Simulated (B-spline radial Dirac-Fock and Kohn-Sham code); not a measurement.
**Conversion-electron coefficients: Ts, 2070 keV**

Z = 117 (tennessine), transition energy 2070 keV. The computed values come from a radial finite-basis atomic code: a Dirac-Hartree-Slater potential of the neutral atom with a Latter tail (no hole, which puts coefficients of high multipoles low close above an edge), finite nucleus with surface currents. Subshells that would emit electrons below 1 keV are left out, and so is internal pair formation.

The run's input, task.json:

```json
{"items": [{
  "Z": 117,
  "q": 0,
  "cfg": [[1, 0, 2], [2, 0, 2], [2, 1, 6], [3, 0, 2], [3, 1, 6], [3, 2, 10], [4, 0, 2], [4, 1, 6], [4, 2, 10], [4, 3, 14], [5, 0, 2], [5, 1, 6], [5, 2, 10], [5, 3, 14], [6, 0, 2], [6, 1, 6], [6, 2, 10], [7, 0, 2], [7, 1, 5]],
  "A": 294,
  "rrms": 6.1289,
  "do": "conversion",
  "gamma": [2070.0],
  "edges": {"K": 216951.54, "L1": 45224.39, "L2": 44375.17, "L3": 30227.06, "M1": 12296.88, "M2": 11817.99, "M3": 8362.44, "M4": 7545.99, "M5": 6990.69, "N1": 3621.2, "N2": 3371.82, "N3": 2368.22, "N4": 1965.03, "N5": 1810.99, "N6": 1282.75, "N7": 1236.45, "O1": 999.22, "O2": 882.13, "O3": 583.6, "O4": 408.62, "O5": 367.58, "O6": 156.85, "O7": 147.27, "P1": 213.75, "P2": 167.67, "P3": 96.38}
}]}
```

Command: `python xray2_run.py task.json out`

| subshell | electron energy (keV) | E3 | E5 | M1 | M2 | M3 |
| --- | --- | --- | --- | --- | --- | --- |
| K | 1853.05 | 0.0194 | 0.0444 | 0.0316 | 0.0719 | 0.0949 |
| L1 | 2024.78 | 0.00512 | 0.0158 | 0.00718 | 0.0179 | 0.0264 |
| L2 | 2025.62 | 0.00354 | 0.0162 | 0.00197 | 0.00502 | 0.00880 |
| L3 | 2039.77 | 6.82e-05 | 0.000409 | 1.14e-05 | 5.90e-05 | 0.000316 |
| M1 | 2057.70 | 0.00132 | 0.00431 | 0.00179 | 0.00454 | 0.00684 |
| M2 | 2058.18 | 0.00101 | 0.00479 | 0.000549 | 0.00143 | 0.00254 |
| M3 | 2061.64 | 2.18e-05 | 0.000137 | 3.52e-06 | 1.89e-05 | 0.000106 |
| M4 | 2062.45 | 3.84e-07 | 8.97e-06 | 2.92e-08 | 3.33e-07 | 2.48e-06 |
| M5 | 2063.01 | 1.59e-07 | 7.03e-07 | 5.76e-08 | 7.91e-08 | 1.29e-07 |
| total |  | 0.0314 | 0.0899 | 0.0440 | 0.103 | 0.144 |

Q: For a pure M2 transition, what fraction of decays emits a photon?

A: 1/(1 + α) = 0.906 with the total α = 0.103; the total includes the outer subshells that are not listed, and pair formation is not counted.
